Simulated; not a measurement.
Program: an electronic-structure code. Geometries: PBE0-D4/def2-TZVP. ΔE: electronic, gas phase. CBS: MP2 limit from def2 TZ/QZ plus the TZ coupled-cluster correction, frozen cores. This one scheme is used for every species. Functionals use def2-TZVPP. B3LYP here is the variant with VWN-RPA as its local correlation; programs differ in this. HSE06 is defined as in plane-wave codes. Scalar relativity is left out up to krypton. One conformer a species, not always the lowest.

`[BH2][Zn][NH2]` + SiH₄ → `[BH2][Zn][SiH3]` + NH₃  (formal exchange of groups at a Zn–N bond)

**Question.** Is it downhill or uphill in electronic energy at CCSD(T)/CBS, and by how much? (Estimate.)

**Answer.** Computed: Uphill: ΔE = +1.7 kcal/mol.

**Question.** What do these levels give: revPBE-D4, PBE0-D4, B3LYP-D4, HSE06-D4, BHLYP-D4, ωB97X-V, BLYP, B3LYP, r2SCAN0, HF/def2-SVP, CCSD/def2-SVP, HF/def2-QZVPP? (Estimate.)

**Answer.** Computed: revPBE-D4 -0.2, PBE0-D4 -1.2, B3LYP-D4 1.5, HSE06-D4 -1.3, BHLYP-D4 1.0, ωB97X-V 1.7, BLYP 2.7, B3LYP 1.7, r2SCAN0 0.6, HF/def2-SVP -2.0, CCSD/def2-SVP -1.6, HF/def2-QZVPP 1.7 kcal/mol.

Largest T1 diagnostic among the species: 0.016.

In def2-TZVPP, CCSD(T) changes the Hartree–Fock value by +1.0 kcal/mol (the triples alone add +0.2 kcal/mol) and MP2 by +3.4 kcal/mol. From BLYP to BHLYP (50 % exact exchange), in def2-TZVPP and without D4, ΔE moves by −1.2 kcal/mol.

Wall-clock times of runs on species here (4 to 8 atoms): CCSD(T)/def2-SVP single point (2 runs), 0.15 to 0.51 s each; PBE0-D4/def2-TZVPP single point (4 runs), 0.45 to 3.4 s each; wB97X-V/def2-TZVPP single point (4 runs), 1.9 to 11 s each; PBE0-D4/def2-TZVP vibrational analysis (4 runs), 7.5 s to 1.9 min each. They ran on 2 threads of AMD EPYC 7R13 or Arm Neoverse V1 (where recorded). Some hosts were shared with other jobs. The program was a development build.
